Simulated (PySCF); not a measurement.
C3H10OSi, SMILES [SiH3]C(C)(O)C. Atoms are numbered in the order given.

```xyz
15

C     -0.9716    -0.6123     1.2629
C     -0.3872     0.0290     0.0000
C     -0.9716    -0.6123    -1.2629
O     -0.6384     1.4398     0.0000
Si     1.5281    -0.0693     0.0000
H     -2.0727    -0.5066     1.2663
H     -0.7434    -1.6885     1.3208
H     -0.5834    -0.1220     2.1686
H     -0.7434    -1.6885    -1.3208
H     -2.0727    -0.5066    -1.2663
H     -0.5834    -0.1220    -2.1686
H     -1.5983     1.5723     0.0000
H      2.0696     0.5942     1.2193
H      1.9540    -1.5022     0.0000
H      2.0696     0.5942    -1.2193
```

The structure is a stationary point at B3LYP-D3(BJ)/def2-SVP. One conformer was computed; it need not be the lowest.

These are PySCF with ωB97X/def2-TZVP values and carry that method's errors.

ESP charges are fitted to the potential on shells at 1.4 to 2.0 van der Waals radii. Atomic charges (e):

```
atom  ESP fit  meta-Löwdin    IAO  Löwdin  Mulliken
----  -------  -----------  -----  ------  --------
C1      -0.73        -0.34  -0.42   -0.29     -0.39
C2       0.61         0.05  -0.01   -0.54      0.08
C3      -0.73        -0.34  -0.42   -0.29     -0.39
O4      -0.67        -0.55  -0.57   -0.01     -0.46
Si5      0.15         0.51   0.66    0.32      0.24
H6       0.17         0.10   0.13    0.12      0.10
H7       0.19         0.11   0.14    0.13      0.12
H8       0.19         0.11   0.14    0.13      0.14
H9       0.19         0.11   0.14    0.13      0.12
H10      0.17         0.10   0.13    0.12      0.10
H11      0.19         0.11   0.14    0.13      0.14
H12      0.41         0.33   0.34    0.17      0.30
H13     -0.04        -0.10  -0.13   -0.04     -0.04
H14     -0.07        -0.11  -0.15   -0.04     -0.05
H15     -0.04        -0.10  -0.13   -0.04     -0.04
```

### Question
Give the Mayer and Wiberg (Löwdin basis) orders of the bonds. (Estimate from the structure and the level; the computed values follow.)

### Answer

```
bond     Mayer  Wiberg
-------  -----  ------
C1–C2     0.97    1.23
C2–C3     0.97    1.23
C2–O4     0.94    1.47
C2–Si5    0.92    0.99
C1–H6     0.96    0.89
C1–H7     0.97    0.90
C1–H8     0.98    0.90
C3–H9     0.97    0.90
C3–H10    0.96    0.89
C3–H11    0.98    0.90
O4–H12    0.89    1.01
Si5–H13   0.96    0.95
Si5–H14   0.95    0.95
Si5–H15   0.96    0.95
```
